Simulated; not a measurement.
Consider the substitution at a C–C bond: `CC(=O)CC=O` + `[OH][Al]([F])[O][SiH3]` → `C[O][Al]([F])[O][SiH3]` + `O=CCC=O`.

Program: an electronic-structure code. Geometries: PBE0-D4/def2-TZVP. ΔE: electronic, gas phase. CCSD(T)/CBS is the MP2 limit (def2-TZVPP, def2-QZVPP) plus CCSD(T) − MP2 in def2-TZVPP, frozen cores. Each species was taken in one conformer, which may not be the lowest.

`CC(=O)CC=O`:

Z-matrix (Å, degrees):
```
C
C 1 1.499
H 1 1.094 2 109.7
H 1 1.088 2 110.4 3 -121.7
H 1 1.094 2 109.8 3 116.9
O 2 1.205 1 123.2 3 122.4
C 2 1.521 1 116.6 3 -55.8
C 7 1.510 2 109.4 1 114.8
H 7 1.089 2 113.6 1 -7.9
H 7 1.096 2 106.8 1 -129.5
O 8 1.198 7 123.8 2 -127.5
H 8 1.108 7 114.4 2 51.8
```

`[OH][Al]([F])[O][SiH3]`:

Z-matrix (Å, degrees):
```
Si
O 1 1.627
H 1 1.486 2 110.0
H 1 1.486 2 109.4 3 119.7
H 1 1.486 2 110.3 3 -120.5
Al 2 1.669 1 167.2 3 71.7
F 6 1.638 2 119.8 1 -1.3
O 6 1.679 2 123.0 1 178.7
H 8 0.955 6 123.0 2 -0.0
```

`C[O][Al]([F])[O][SiH3]`:

Z-matrix (Å, degrees):
```
C
O 1 1.400
H 1 1.094 2 109.9
H 1 1.096 2 112.6 3 -120.7
H 1 1.094 2 109.8 3 118.7
Al 2 1.668 1 134.6 3 120.4
O 6 1.669 2 122.3 1 -0.1
F 6 1.638 2 117.9 1 179.9
Si 7 1.626 6 170.0 2 179.1
H 9 1.487 7 109.6 6 -168.2
H 9 1.486 7 110.0 6 72.1
H 9 1.486 7 110.3 6 -48.3
```

`O=CCC=O`:

Z-matrix (Å, degrees):
```
C
C 1 1.508
C 1 1.514 2 110.4
H 1 1.097 2 107.1 3 -115.5
H 1 1.090 2 113.0 3 123.6
O 2 1.200 1 122.8 3 60.7
H 2 1.109 1 116.1 3 -117.6
O 3 1.196 1 123.6 2 133.2
H 3 1.108 1 114.4 2 -46.8
```

| species | MP2/CBS(def2) energy (Eh) |
| --- | --- |
| `CC(=O)CC=O` | -306.06678 |
| `[OH][Al]([F])[O][SiH3]` | -783.83070 |
| `C[O][Al]([F])[O][SiH3]` | -823.04779 |
| `O=CCC=O` | -266.81007 |

(1) Work out ΔE.

Largest T1 diagnostic among the species: 0.016.

Answers

(1) ΔE = (-823.04779) + (-266.81007) − (-306.06678) − (-783.83070) = 0.03962 Eh = +104.0 kJ/mol. CCSD(T)/CBS gives +97.3 kJ/mol.

In def2-TZVPP, CCSD(T) changes the Hartree–Fock value by +12.0 kJ/mol (the triples alone add +1.7 kJ/mol) and MP2 changes it by +18.7 kJ/mol.

Wall times of runs on species here (9 to 12 atoms): PBE0-D4/def2-TZVPP single point (4 runs), 1.4 to 5.5 s each on 2 to 4 threads, plus one NVIDIA H100 GPU for one of the runs; MP2/def2-QZVPP single point (4 runs), 3.4 to 42 s each on 2 to 4 threads, plus one NVIDIA H100 GPU for one of the runs; CCSD(T)/def2-TZVPP single point (4 runs), 3.7 s to 2.6 min each on 2 to 4 threads, plus one NVIDIA H100 GPU for one of the runs; PBE0-D4/def2-TZVP vibrational analysis (3 runs), 81 s to 5.7 min each on 2 to 4 threads. They ran on various AMD EPYC, Arm Neoverse and Intel Xeon processors (where recorded). Some hosts and some GPUs were shared, and the program was a development build.
